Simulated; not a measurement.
Gas-phase electronic energies from the program, PBE0-D4/def2-TZVP geometries. CCSD(T)/CBS is the MP2 limit (def2-TZVPP, def2-QZVPP) plus CCSD(T) − MP2 in def2-TZVPP, frozen cores. DFT in def2-TZVPP. For Br outer-core shells are correlated without core-valence functions, which leaves a few kJ/mol of doubt a bond. Scalar relativity is left out up to krypton. Each species was taken in one conformer, which may not be the lowest.

Consider the ligand exchange at the Al–N bond: `C[N]([SiH3])[AlH][F]` + HBr → `[F][AlH][Br]` + `CN[SiH3]`.

`C[N]([SiH3])[AlH][F]`:

Cartesian coordinates in Å:
```
C 1.161 -0.877 -0.205
N 0.025 0.042 -0.123
Si -0.849 0.019 1.370
Al -0.348 1.068 -1.519
F -1.628 2.103 -1.443
H 1.663 -0.801 -1.174
H 0.846 -1.920 -0.083
H 1.910 -0.663 0.567
H -1.951 1.008 1.283
H 0.050 0.357 2.512
H -1.403 -1.339 1.638
H 0.524 1.003 -2.824
```

HBr:

Cartesian coordinates in Å:
```
Br -0.213 0.315 -0.600
H 0.213 -0.315 0.600
```

`[F][AlH][Br]`:

```xyz
4

F    -0.593   -1.350    0.829
Al   -0.042   -0.117   -0.103
Br    0.652    1.740    0.932
H    -0.018   -0.273   -1.658
```

`CN[SiH3]`:

Z-matrix (Å, degrees):
```
C
N 1 1.447
H 1 1.093 2 109.5
H 1 1.094 2 110.9 3 -117.8
H 1 1.098 2 113.8 3 120.2
Si 2 1.716 1 123.0 3 -36.9
H 2 1.007 1 113.6 3 170.5
H 6 1.486 2 107.4 1 175.3
H 6 1.488 2 108.6 1 55.3
H 6 1.496 2 115.3 1 -64.3
```

| level | ΔE (eV) |
| --- | --- |
| r2SCAN-D4 | -0.66 |
| PBE | -0.69 |
| r2SCAN | -0.68 |
| CCSD(T)/def2-TZVPP | -0.60 |

What does CCSD(T)/CBS give? (Best estimate.)

The program gave: -0.65 eV. The listed levels differ from it by -0.01, -0.04, -0.03, 0.05 eV.

Largest T1 diagnostic among the species: 0.012.

In def2-TZVPP, CCSD(T) changes the Hartree–Fock value by +0.25 eV (the triples alone add +0.03 eV) and MP2 changes it by +0.23 eV. The D4 term adds +0.08 eV with B3LYP and +0.04 eV with PBE0; it sums over pairs of atoms, weighted by their polarisabilities, and B3LYP, whose exchange is more repulsive, gets the larger term.

B3LYP here is the variant with VWN-RPA as its local correlation; programs differ in this.

CCSD(T)/CBS has its own doubt, a few kJ/mol and more with outer-core shells, so smaller differences from it don't rank the levels.

Wall-clock times of runs on species here (2 to 12 atoms): PBE0-D4/def2-TZVPP single point (4 runs), 0.5 to 5.5 s each on 2 to 4 threads; r2SCAN-D4/def2-TZVPP single point (4 runs), 1.1 to 7.5 s each on 2 to 4 threads; CCSD(T)/def2-QZVPP single point, 6.5 s on 2 threads; PBE0-D4/def2-TZVP relaxation (4 runs), 2.5 to 33 s each on 2 to 4 threads; MP2/def2-QZVPP single point (3 runs), 2.8 to 35 s each on 2 to 4 threads; CCSD(T)/def2-TZVPP single point (4 runs), 0.89 s to 8.8 min each on 2 to 4 threads. They ran on AMD EPYC 7R13 or Arm Neoverse V1 (where recorded). Some hosts were shared, so the times are rough. The program was a development build.
